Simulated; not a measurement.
Family: M6O4(OH)4(formate)12 clusters. All species are isolated molecules in the gas phase. Each species was relaxed from one start; no search for lower structures was made at this level. Multiplicities of some members were assumed. In the def2 sets, heavy atoms carry core potentials.

The numbers are results of B3LYP-D3(BJ)/def2-SVP // PBE-D3(BJ)/def2-SVP, not measurements. All candidates: neutral, multiplicity 1. B3LYP has the VWN-RPA correlation part, as in Gaussian.

HOMO: -7.77 eV
LUMO: -2.89 eV
HOMO–LUMO gap: 4.88 eV

Q: Name which member has these values.
A) Zr5TiO4(OH)4(HCO2)12
B) Zr3Hf3O4(OH)4(HCO2)12, Hf on one face
C) Hf6O4(OH)4(HCO2)12
D) Zr6O4(OH)4(HCO2)12

A: A, Zr5TiO4(OH)4(HCO2)12. The others give Zr3Hf3O4(OH)4(HCO2)12, Hf on one face: -7.80 eV, -1.72 eV, 6.07 eV; Zr6O4(OH)4(HCO2)12: -7.81 eV, -1.81 eV, 6.00 eV; Hf6O4(OH)4(HCO2)12: -7.79 eV, -1.63 eV, 6.15 eV
